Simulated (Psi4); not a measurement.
CH₆BF₂N, singlet, at a GFN2-xTB geometry.

The Psi4 input:
```
memory 2 GB

molecule {
0 1
B    -0.03251853    0.08231065    0.18774247
F     1.16854393    0.01679905    0.84933792
F    -0.96551246   -0.71432893    0.80360592
C    -0.52133673    1.53837521   -0.28467880
H    -0.73956551    2.15673066    0.58127857
H    -1.42929927    1.48768985   -0.87980199
H     0.24015455    2.05427598   -0.86361097
N     0.31796319   -0.84945569   -1.22069848
H    -0.51029628   -0.92733916   -1.80062719
H     0.59027145   -1.76410322   -0.87073889
H     1.08632273   -0.42509972   -1.72874421
}

set {
  basis def2-svp
  freeze_core true
}

energy('ccsd')
print_variables()
```

**Question.** Predict the nuclear repulsion energy from CCSD/def2-SVP in Psi4.

**Answer.** 189.1813 Eh

**Question.** What is the computed total energy (CCSD/def2-SVP)?

**Answer.** -320.1107 Eh

**Question.** Predict the coupled-cluster correlation energy (without the perturbative part) from CCSD/def2-SVP.

**Answer.** -0.8276 Eh

**Question.** What MP2 correlation energy does CCSD/def2-SVP give?

**Answer.** -0.7884 Eh

**Question.** Give the number of basis functions at the level CCSD/def2-SVP.

**Answer.** 100
